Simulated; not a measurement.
All-electron atom: Fm+ in [Rn] 5f11.5 7s1.5 (fractional occupations, a model configuration). All-electron calculation, scalar-relativistic Kohn-Sham, BLYP, spin-unpolarised, spherical densities, point nucleus. Program: a radial shooting solver on a logarithmic mesh with Libxc functionals. Some entries of the table are withheld. Estimate them.

orbital  occ.  eigenvalue (hartree)  <r^2> (bohr^2)
1s          2             -5255.710       0.0002038
2s          2             -1015.800        0.003013
2p          6                   (1)             (2)
3s          2             -263.3156         0.01936
3p          6             -208.4992         0.02161
3d         10             -167.4509         0.01814
4s          2             -70.44847         0.08782
4p          6             -52.63732          0.1054
4d         10             -37.00055          0.1139
4f         14             -21.18480          0.1078
5s          2             -16.44375             (3)
5p          6             -10.73540          0.4640
5d         10              -5.38006          0.6262
6s          2              -2.55127           1.732
6p          6              -1.23923           2.850
5f       11.5              -0.53089             (4)
7s        1.5              -0.37999           12.88

Answer. 
(1) 2p eigenvalue (hartree): -814.2279
(2) 2p <r^2> (bohr^2): 0.002844
(3) 5s <r^2> (bohr^2): 0.3578
(4) 5f <r^2> (bohr^2): 1.479

The calculation behind this took 0.19 s (wall time) on one thread (processor not recorded).
